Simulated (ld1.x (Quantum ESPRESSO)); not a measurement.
Pseudopotential generation for Cd: TM, PBE, scalar-relativistic.

Cd (Z = 48), norm-conserving Troullier–Martins (Kleinman–Bylander form), made with ld1.x (Quantum ESPRESSO) 7.5 (PBE, scalar-relativistic). Core [Ar] 3d10, reference 4s2 4p6 4d10 5s1.75 5p0.25. Waves: 4s (bound): rc 1.00 bohr; 4p (bound): rc 1.00 bohr; 4d (bound): rc 1.40 bohr. Local part: the d channel. Core correction: none.

Occupied shells without a wave of their own: 5p, 5s. They enter only through the test configuration that unscreens the potential.

All-electron outer shells of the reference configuration (PBE, scalar-relativistic, ld1.x):

```csv
shell,level (eV),outermost node (bohr),outermost maximum (bohr)
3p,-601.80,0.14,0.32
3d,-394.17,–,0.27
4s,-106.46,0.43,0.79
4p,-67.51,0.43,0.84
4d,-12.26,0.42,0.98
5s,-6.02,1.06,2.32
5p,-1.45,1.20,3.29
```

Calculated quality:

```
Cutoffs needed           : 180 Ry and 260 Ry (the cutoffs (Ry, on a coarse ladder) from which the occupation-weighted sum of valence levels, in a spherical-Bessel basis at the reference potential, stays within 10 and 1 mRy of its value at 400 Ry)
Ghost test               : no extra level below or beside the all-electron valence levels (s, p, d, f tested) (spherical-Bessel basis up to 400 Ry, 20 bohr box)
Largest excitation error : -241 meV (all-electron minus pseudo) for 4s2 4p6 4d9 5s0 5p0, out of 7 test configurations
```

Generation and tests took about 2.7 s on one core of a shared server CPU.
